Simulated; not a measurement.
Stretching the Si1–H3 bond in BrH3Si (SMILES [SiH3]Br) (multiplicity 1 held, fragments rigid). Energies count from the point at 1.476 Å.
Geometry at that point (charge 0, multiplicity 1):
```xyz
5

Si    -1.477     0.045     0.018
Br     0.757    -0.023    -0.009
H     -1.903     1.423    -0.294
H     -1.937    -0.349     1.364
H     -1.982    -0.897    -0.999
```

Restricted levels (R-, RO-) in cc, def2 and unpolarised 6-31G sets keep to the state of the molecule at rest. Active spaces are followed from a long bond inwards. Curves can end on different states.

Correlated levels freeze the cores. Filled d and f shells under p-block atoms count as core.

Run with an electronic-structure code (Gaussian basis) for Hartree–Fock, density functionals and correlated methods. Each number belongs to the level named beside it.

R-PBE/def2-TZVPP gives 5.067 eV for the energy at R = 4.722 Å.

Task: Where do these levels fall relative to PBE: R-r2SCAN/def2-TZVPP, R-B3LYP/def2-TZVPP, R-wB97X-V/def2-TZVPP, R-MP2/def2-TZVPP, R-CCSD(T)/def2-TZVPP, SC-NEVPT2 on CASSCF(2,2)/def2-TZVPP, FIC-MRCISD+Q on CASSCF(2,2)/def2-TZVPP.

Result: R-r2SCAN/def2-TZVPP 0.411; R-B3LYP/def2-TZVPP 0.527; R-wB97X-V/def2-TZVPP 1.809; R-MP2/def2-TZVPP 0.397; R-CCSD(T)/def2-TZVPP -1.415; SC-NEVPT2 on CASSCF(2,2)/def2-TZVPP -1.122; FIC-MRCISD+Q on CASSCF(2,2)/def2-TZVPP -0.958 eV. 4 of 7 lie above PBE; the widest gap is to R-wB97X-V/def2-TZVPP. Coupled cluster on a closed-shell reference ends too high or turns over on the last points of a bond-breaking curve, so the R-CCSD(T) value here, below both multireference levels, is a failure of the method and not the bond's true energy.

Doubts at one or more of the structures used: a restricted determinant that unrestricted orbitals would lower (R-PBE/def2-TZVPP, R-r2SCAN/def2-TZVPP, R-B3LYP/def2-TZVPP, R-wB97X-V/def2-TZVPP, R-MP2/def2-TZVPP, R-CCSD(T)/def2-TZVPP); other coupled-cluster roots lie near (R-CCSD(T)/def2-TZVPP); T1 above 0.05 (R-CCSD(T)/def2-TZVPP).

The program is a quantum-chemistry and plane-wave code.
